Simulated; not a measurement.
System: SbBr, net charge 0, triplet state. 
Coordinates optimised at B3LYP-D3(BJ)/def2-TZVP:
SMILES: [Br][Sb]
```xyz
2

Sb     0.0000     0.0000    -1.0242
Br     0.0000     0.0000     1.4924
```
Charge 0, spin multiplicity 3.

### Question
Give the harmonic wavenumbers at B3LYP-D3(BJ)/def2-TZVP (finite differences of forces, unscaled).

### Answer
249 cm⁻¹. Zero-point energy 0.4 kcal/mol.

### Question
From these and the geometry, give the ideal-gas thermochemistry at 298.15 K and 1 atm (rigid rotor, harmonic oscillator).

### Answer
Point group C∞v, rotational symmetry number 1. Rotational constants 1.654, 1.654 GHz. S(trans) 41.81, S(rot) 18.34, S(vib) 1.74, S(elec, spin only) 2.18, S 64.1 cal/(mol K). H(298) - H(0) 2.38 kcal/mol; G - E(el) -16.4 kcal/mol.
